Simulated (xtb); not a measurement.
xtb input (GFN1-xTB):

```bash
xtb mol.xyz --gfn 1 --sp --chrg -1 --uhf 1
```
mol.xyz:
```
3

Y      0.46271799     0.32774803    -0.25988959
O     -0.56370607     1.57863538    -1.16077715
Cl    -0.79625606    -1.49477978     1.14246537
```

Output:

```
           -------------------------------------------------
          |                Calculation Setup                |
           -------------------------------------------------

           -------------------------------------------------
          |                 G F N 1 - x T B                 |
           -------------------------------------------------

        Reference                      10.1021/acs.jctc.7b00118
      * Hamiltonian:
        H0-scaling (s, p, d)           1.850000    2.250000    2.000000
        zeta-weighting                 0.000000
      * Dispersion:
        s8                             2.400000
        a1                             0.630000
        a2                             5.000000
        s9                             0.000000
      * Repulsion:
        kExp                           1.500000
        rExp                           1.000000
      * Coulomb:
        alpha                          2.000000
        third order                    atomic
        anisotropic                    false
      * Halogen bond correction:
        rad-scale                      1.300000
        damping                        0.440000

          ...................................................
          :                      SETUP                      :
          :.................................................:
          :  # basis functions                  24          :
          :  # atomic orbitals                  22          :
          :  # shells                            8          :
          :  # electrons                        17          :
          :  # halogen bonds                     1          :
          :  max. iterations                   250          :
          :  Hamiltonian                  GFN1-xTB          :
          :  restarted?                      false          :
          :  GBSA solvation                  false          :
          :  PC potential                    false          :
          :  electronic temp.          300.0000000     K    :
          :  accuracy                    1.0000000          :
          :  -> integral cutoff          0.2500000E+02      :
          :  -> integral neglect         0.1000000E-07      :
          :  -> SCF convergence          0.1000000E-05 Eh   :
          :  -> wf. convergence          0.2000000E-04 e    :
          :  Broyden damping             0.4000000          :
          :  net charge                         -1          :
          :  unpaired electrons                  1          :
          ...................................................

 iter      E             dE          RMSdq      gap      omega  full diag
   1     -9.2221677 -0.922217E+01  0.348E+01    0.12       0.0  T
   2     -6.9854240  0.223674E+01  0.278E+01    0.03       1.0  T
   3    -10.0039069 -0.301848E+01  0.148E+01    0.06       1.0  T
   4     -9.9118384  0.920685E-01  0.140E+01    0.23       1.0  T
   5    -10.1722504 -0.260412E+00  0.520E+00    0.66       1.0  T
   6    -47.9434585 -0.377712E+02  0.708E+01    0.74       1.0  T
   7    -10.0349636  0.379085E+02  0.384E+01    0.08       1.0  T
   8     -9.8982854  0.136678E+00  0.133E+01    0.26       1.0  T
   9     -9.9167379 -0.184525E-01  0.106E+01    0.51       1.0  T
  10     -9.9164589  0.278991E-03  0.105E+01    0.51       1.0  T
  11     -9.9906742 -0.742153E-01  0.873E+00    0.57       1.0  T
  12    -10.1810739 -0.190400E+00  0.229E+00    0.57       1.0  T
  13    -10.1871147 -0.604076E-02  0.190E+00    0.57       1.0  T
  14    -10.1185308  0.685839E-01  0.350E+00    0.53       1.0  T
  15    -10.1921362 -0.736054E-01  0.119E+00    0.56       1.0  T
  16    -10.1894408  0.269535E-02  0.150E+00    0.55       1.0  T
  17    -10.1923935 -0.295266E-02  0.986E-01    0.53       1.0  T
  18    -10.1915737  0.819799E-03  0.889E-01    0.52       1.0  T
  19    -10.1918166 -0.242946E-03  0.808E-01    0.52       1.0  T
  20    -10.1926937 -0.877009E-03  0.419E-01    0.52       1.0  T
  21    -10.1927731 -0.794860E-04  0.195E-01    0.52       1.0  T
  22    -10.1927821 -0.892358E-05  0.778E-02    0.52       1.0  T
  23    -10.1927850 -0.298063E-05  0.374E-02    0.52       1.5  T
  24    -10.1927919 -0.688689E-05  0.146E-02    0.52       3.9  T
  25    -10.1927928 -0.824272E-06  0.392E-03    0.52      14.7  T
  26    -10.1927928 -0.249501E-07  0.402E-04    0.52     143.6  T
  27    -10.1927928 -0.608580E-10  0.119E-04    0.52     486.8  T
  28    -10.1927928 -0.646310E-10  0.720E-06    0.52    8019.6  T

   *** convergence criteria satisfied after 28 iterations ***

         #    Occupation            Energy/Eh            Energy/eV
      -------------------------------------------------------------
         1        2.0000           -0.7201043             -19.5950
       ...           ...                  ...                  ...
         3        2.0000           -0.3323945              -9.0449
         4        2.0000           -0.3151047              -8.5744
         5        2.0000           -0.3138732              -8.5409
         6        2.0000           -0.2143467              -5.8327
         7        2.0000           -0.2031039              -5.5267
         8        2.0000           -0.1998590              -5.4384
         9        1.0000           -0.1102416              -2.9998 (HOMO)
        10        0.0000           -0.0909981              -2.4762 (LUMO)
        11        0.0000           -0.0893395              -2.4311
        12                         -0.0812025              -2.2096
        13                         -0.0720044              -1.9593
        14                         -0.0033597              -0.0914
       ...                                ...                  ...
        22                          0.5068535              13.7922
      -------------------------------------------------------------
                  HL-Gap            0.0192434 Eh            0.5236 eV
             Fermi-level           -0.1278733 Eh           -3.4796 eV

 SCC (total)                   0 d,  0 h,  0 min,  0.007 sec
 SCC setup                      ...        0 min,  0.000 sec (  1.852%)
 Dispersion                     ...        0 min,  0.000 sec (  0.798%)
 classical contributions        ...        0 min,  0.000 sec (  0.368%)
 integral evaluation            ...        0 min,  0.001 sec ( 18.240%)
 iterations                     ...        0 min,  0.004 sec ( 56.012%)
 molecular gradient             ...        0 min,  0.002 sec ( 20.826%)
 printout                       ...        0 min,  0.000 sec (  1.755%)

         :::::::::::::::::::::::::::::::::::::::::::::::::::::
         ::                     SUMMARY                     ::
         :::::::::::::::::::::::::::::::::::::::::::::::::::::
         :: total energy             -10.174280487483 Eh    ::
         :: gradient norm              0.015237205586 Eh/a0 ::
         :: HOMO-LUMO gap              0.523640167072 eV    ::
         ::.................................................::
         :: SCC energy               -10.192792784828 Eh    ::
         :: -> electrostatic           0.218397261443 Eh    ::
         :: repulsion energy           0.019333601123 Eh    ::
         :: dispersion energy         -0.000821303778 Eh    ::
         :: halogen bond corr.         0.000000000000 Eh    ::
         :: add. restraining           0.000000000000 Eh    ::
         :: total charge              -1.000000000000 e     ::
         :::::::::::::::::::::::::::::::::::::::::::::::::::::

           -------------------------------------------------
          |                Property Printout                |
           -------------------------------------------------

    * Orbital Energies and Occupations

         #    Occupation            Energy/Eh            Energy/eV
Note: The following floating-point exceptions are signalling: IEEE_UNDERFLOW_FLAG IEEE_DENORMAL
normal termination of xtb
      -------------------------------------------------------------
         1        2.0000           -0.7201043             -19.5950
         2        2.0000           -0.4616060             -12.5609
         3        2.0000           -0.3323945              -9.0449
         4        2.0000           -0.3151047              -8.5744
         5        2.0000           -0.3138732              -8.5409
         6        2.0000           -0.2143467              -5.8327
         7        2.0000           -0.2031039              -5.5267
         8        2.0000           -0.1998590              -5.4384
         9        1.0000           -0.1102416              -2.9998 (HOMO)
        10        0.0000           -0.0909981              -2.4762 (LUMO)
        11        0.0000           -0.0893395              -2.4311
        12                         -0.0812025              -2.2096
        13                         -0.0720044              -1.9593
        14                         -0.0033597              -0.0914
        15                          0.1371412               3.7318
        16                          0.1597285               4.3464
        17                          0.1597316               4.3465
        18                          0.1610953               4.3836
        19                          0.1663861               4.5276
        20                          0.1665599               4.5323
       ...                                ...                  ...
        22                          0.5068535              13.7922
      -------------------------------------------------------------
                  HL-Gap            0.0192434 Eh            0.5236 eV
             Fermi-level           -0.1278733 Eh           -3.4796 eV

  Mulliken/CM5 charges         n(s)   n(p)   n(d)
     1Y     0.45661  0.83029   0.932  0.693  0.919
     2O    -0.81232 -1.12363   1.647  5.165  0.000
     3Cl   -0.64429 -0.70666   1.873  5.770  0.001

Wiberg/Mayer (AO) data.
largest (>0.10) Wiberg bond orders for each atom

 ---------------------------------------------------------------------------
     #   Z sym  total        # sym  WBO       # sym  WBO       # sym  WBO
 ---------------------------------------------------------------------------
     1  39 Y    2.495 --     2 O    1.900     3 Cl   0.594
     2   8 O    1.953 --     1 Y    1.900
     3  17 Cl   0.647 --     1 Y    0.594
 ---------------------------------------------------------------------------

Topologies differ in total number of bonds
Writing topology from bond orders to xtbtopo.mol

 dipole moment from electron density (au)
     X       Y       Z
   2.7892  -0.8122   0.5158  total (Debye):    7.499

           -------------------------------------------------
          | TOTAL ENERGY              -10.174280487483 Eh   |
          | GRADIENT NORM               0.015237205586 Eh/α |
          | HOMO-LUMO GAP               0.523640167072 eV   |
           -------------------------------------------------

------------------------------------------------------------------------
------------------------------------------------------------------------
 total:
 SCF:
```
